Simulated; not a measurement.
One change: `C/N=C/O` becomes `NB/N=C/O`.

PBE0-D4/def2-TZVP geometries, multiplicity 1. Each molecule was computed in one conformer, which needn't be the lowest.

| property | `C/N=C/O` |
| --- | --- |
| HOMO energy (B3LYP/def2-TZVPP) / eV | -7.41 |
| LUMO energy (B3LYP/def2-TZVPP) / eV | 0.27 |
| size of the dipole moment (ωB97M-V/def2-TZVPP) / D | 0.77 |
| LUMO energy (ωB97M-V/def2-TZVPP) / eV | 2.78 |
| HOMO energy (PBE/def2-TZVPP) / eV | -6.19 |
| HOMO energy (ωB97M-V/def2-TZVPP) / eV | -9.90 |

Give the same properties after the change, and the shifts. (Best estimate.)

The program gave:
| property | `NB/N=C/O` | shift |
| --- | --- | --- |
| HOMO energy (B3LYP/def2-TZVPP) / eV | -7.19 | 0.22 |
| LUMO energy (B3LYP/def2-TZVPP) / eV | -0.52 | -0.79 |
| size of the dipole moment (ωB97M-V/def2-TZVPP) / D | 1.04 | 0.27 |
| LUMO energy (ωB97M-V/def2-TZVPP) / eV | 1.90 | -0.88 |
| HOMO energy (PBE/def2-TZVPP) / eV | -5.95 | 0.24 |
| HOMO energy (ωB97M-V/def2-TZVPP) / eV | -9.78 | 0.12 |

With PBE0 the HOMO rises by 0.22 eV and the LUMO falls by 0.83 eV, so the gap narrows by about 1.05 eV. PBE moves the HOMO by 0.24 eV and ωB97M-V by 0.12 eV. The zero-point energy changes by 8.2 kJ/mol with +3 modes. Dipoles are sizes alone; their direction can turn.

B3LYP here is the variant with VWN-RPA as its local correlation; programs differ in this.

Positive LUMOs are unbound, so they and the gaps depend on the basis.

Wall times of runs on species here (9 to 10 atoms): PBE0-D4/def2-TZVPP single point (2 runs), 1.2 to 3.6 s each; B97M-V/def2-TZVPP single point (2 runs), 3 to 12 s each; PBE0-D4/def2-TZVP relaxation (2 runs), 11 to 37 s each; PBE0-D4/def2-TZVP vibrational analysis (2 runs), 50 s to 2.7 min each. They ran on 2 threads of Arm Neoverse V1 or Intel Xeon 6975P-C. The hosts were shared, so the times are rough. The program was a development build.
